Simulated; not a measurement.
Born–Oppenheimer molecular dynamics of BF2H3O (7 atoms, charge 0, multiplicity 1). It starts at the highest image of a converged band. Of that band: The profile has 2 maxima (images 1, 3) with wells between them (image 2): this band takes more than one step, which may be the mechanism or a detour left from its start path. Neighbouring images differ by up to 1.8 eV, so the band resolves the path poorly. A vibrational analysis at the climbing image gives one clearly imaginary mode, 1148i cm⁻¹: a first-order saddle point.

The calculation used RKS PBE0-D4/def2-SVP.

* ensemble: NVE (velocity Verlet)
* time step: 0.5 fs
* steps asked: 200
* starting velocities drawn for: 300 K
* seed: 8446

Frames 0.5 fs apart, positions in Å, forces in eV/Å.

Velocities at 70.0 fs (Å/ps):

```
B -3.68 -11.46 -17.20
F 0.07 -2.28 17.54
F 0.47 5.17 -1.54
O 2.77 5.16 -2.69
H -1.80 21.92 -2.96
H -16.91 -11.24 -49.25
H 4.29 -24.06 -22.29
```

```xyz
7
Properties=species:S:1:pos:R:3:forces:R:3 time_fs=70.0 energy_less_start_eV=-0.654 T=1314
B -0.128 0.370 -0.983 -0.17 -0.05 0.36
F 0.029 -0.073 2.495 -0.50 0.56 -0.34
F 0.951 -0.256 -0.547 0.46 -0.40 0.25
O -1.336 0.003 -0.536 -0.09 1.12 -1.20
H -1.204 -0.603 0.164 -0.06 -1.29 1.49
H 0.023 1.262 -1.722 -0.08 0.66 -0.75
H 0.487 -0.811 2.764 0.44 -0.59 0.20
7
Properties=species:S:1:pos:R:3:forces:R:3 time_fs=70.5 energy_less_start_eV=-0.660 T=1323
B -0.130 0.364 -0.991 -0.04 0.23 0.16
F 0.029 -0.074 2.504 -0.33 0.29 -0.23
F 0.951 -0.253 -0.548 0.45 -0.38 0.22
O -1.335 0.005 -0.537 -0.23 1.19 -1.34
H -1.204 -0.594 0.164 -0.04 -1.42 1.67
H 0.014 1.257 -1.747 -0.09 0.41 -0.57
H 0.490 -0.824 2.753 0.27 -0.32 0.09
7
Properties=species:S:1:pos:R:3:forces:R:3 time_fs=71.0 energy_less_start_eV=-0.673 T=1343
B -0.132 0.358 -1.000 0.10 0.51 -0.06
F 0.029 -0.075 2.513 -0.11 -0.06 -0.12
F 0.952 -0.251 -0.549 0.43 -0.36 0.19
O -1.333 0.008 -0.539 -0.32 1.04 -1.21
H -1.206 -0.588 0.169 -0.05 -1.31 1.58
H 0.006 1.253 -1.774 -0.09 0.15 -0.36
H 0.493 -0.838 2.743 0.06 0.03 -0.03
7
Properties=species:S:1:pos:R:3:forces:R:3 time_fs=71.5 energy_less_start_eV=-0.687 T=1364
B -0.134 0.353 -1.008 0.23 0.77 -0.26
F 0.029 -0.076 2.521 0.11 -0.43 -0.03
F 0.952 -0.248 -0.549 0.40 -0.33 0.16
O -1.332 0.011 -0.541 -0.38 0.70 -0.84
H -1.207 -0.585 0.177 -0.10 -1.00 1.24
H -0.003 1.250 -1.802 -0.10 -0.11 -0.15
H 0.497 -0.851 2.732 -0.16 0.39 -0.12
7
Properties=species:S:1:pos:R:3:forces:R:3 time_fs=72.0 energy_less_start_eV=-0.695 T=1375
B -0.136 0.347 -1.017 0.35 0.99 -0.45
F 0.029 -0.077 2.530 0.29 -0.75 0.03
F 0.952 -0.246 -0.550 0.37 -0.29 0.12
O -1.331 0.014 -0.543 -0.42 0.24 -0.31
H -1.208 -0.584 0.188 -0.16 -0.55 0.73
H -0.013 1.246 -1.830 -0.09 -0.36 0.06
H 0.500 -0.863 2.721 -0.35 0.72 -0.19
7
Properties=species:S:1:pos:R:3:forces:R:3 time_fs=72.5 energy_less_start_eV=-0.691 T=1369
B -0.137 0.342 -1.026 0.47 1.17 -0.60
F 0.029 -0.079 2.539 0.43 -1.00 0.06
F 0.953 -0.243 -0.551 0.34 -0.25 0.07
O -1.329 0.017 -0.545 -0.46 -0.25 0.27
H -1.210 -0.585 0.201 -0.21 -0.07 0.16
H -0.022 1.241 -1.858 -0.09 -0.57 0.25
H 0.502 -0.874 2.709 -0.49 0.96 -0.22
7
Properties=species:S:1:pos:R:3:forces:R:3 time_fs=73.0 energy_less_start_eV=-0.676 T=1347
B -0.139 0.337 -1.034 0.57 1.29 -0.71
F 0.029 -0.080 2.548 0.51 -1.14 0.06
F 0.953 -0.241 -0.551 0.30 -0.21 0.02
O -1.328 0.020 -0.546 -0.50 -0.69 0.81
H -1.212 -0.586 0.214 -0.25 0.38 -0.38
H -0.032 1.235 -1.885 -0.07 -0.74 0.41
H 0.503 -0.883 2.697 -0.56 1.10 -0.21
7
Properties=species:S:1:pos:R:3:forces:R:3 time_fs=73.5 energy_less_start_eV=-0.656 T=1317
B -0.140 0.333 -1.044 0.65 1.37 -0.78
F 0.029 -0.082 2.556 0.52 -1.16 0.03
F 0.954 -0.239 -0.552 0.26 -0.16 -0.03
O -1.327 0.023 -0.548 -0.54 -1.04 1.25
H -1.215 -0.586 0.226 -0.27 0.74 -0.83
H -0.042 1.228 -1.912 -0.05 -0.87 0.55
H 0.503 -0.888 2.685 -0.57 1.12 -0.19
7
Properties=species:S:1:pos:R:3:forces:R:3 time_fs=74.0 energy_less_start_eV=-0.638 T=1290
B -0.142 0.328 -1.053 0.70 1.39 -0.81
F 0.029 -0.083 2.565 0.45 -1.07 -0.02
F 0.955 -0.236 -0.553 0.21 -0.12 -0.09
O -1.326 0.026 -0.550 -0.57 -1.28 1.56
H -1.219 -0.585 0.236 -0.26 1.00 -1.16
H -0.051 1.218 -1.937 -0.02 -0.95 0.65
H 0.501 -0.892 2.672 -0.50 1.03 -0.14
7
Properties=species:S:1:pos:R:3:forces:R:3 time_fs=74.5 energy_less_start_eV=-0.628 T=1275
B -0.143 0.324 -1.062 0.74 1.37 -0.79
F 0.029 -0.085 2.574 0.33 -0.86 -0.07
F 0.955 -0.234 -0.553 0.15 -0.07 -0.15
O -1.325 0.029 -0.551 -0.61 -1.40 1.73
H -1.223 -0.581 0.244 -0.24 1.14 -1.35
H -0.061 1.206 -1.960 0.01 -1.00 0.71
H 0.498 -0.892 2.658 -0.38 0.82 -0.09
7
Properties=species:S:1:pos:R:3:forces:R:3 time_fs=75.0 energy_less_start_eV=-0.629 T=1275
B -0.144 0.321 -1.071 0.75 1.31 -0.72
F 0.029 -0.087 2.582 0.15 -0.56 -0.12
F 0.956 -0.232 -0.554 0.09 -0.02 -0.21
O -1.325 0.031 -0.552 -0.63 -1.41 1.76
H -1.228 -0.574 0.248 -0.21 1.18 -1.40
H -0.071 1.191 -1.982 0.04 -1.01 0.74
H 0.495 -0.891 2.645 -0.20 0.51 -0.05
7
Properties=species:S:1:pos:R:3:forces:R:3 time_fs=75.5 energy_less_start_eV=-0.639 T=1291
B -0.145 0.317 -1.081 0.73 1.20 -0.61
F 0.030 -0.089 2.591 -0.06 -0.19 -0.15
F 0.956 -0.229 -0.555 0.03 0.03 -0.27
O -1.324 0.034 -0.553 -0.64 -1.31 1.63
H -1.233 -0.564 0.249 -0.16 1.10 -1.31
H -0.081 1.174 -2.002 0.08 -0.98 0.73
H 0.490 -0.888 2.631 0.02 0.15 -0.01
```

Of the whole run (100 fs, mean temperature of the second half 1289 K): The conserved energy stayed within 0.28 meV per atom of its start (net change 0.18 meV per atom), so the integration is sound. The kinetic energy rose, since the run started high on the potential surface and went downhill. It ends in pieces (BFH2O + FH), so much of that is their flight and rotation, not heat. A run of 0.1 ps of so small a system gives no equilibrium averages. The orbitals stay closed-shell, which can raise the energy where a bond breaks towards radicals; this wasn't checked here.

Time of the run: 6.6 min on 1 thread of Arm Neoverse V1 (shared host), peak memory 0.12 GiB.
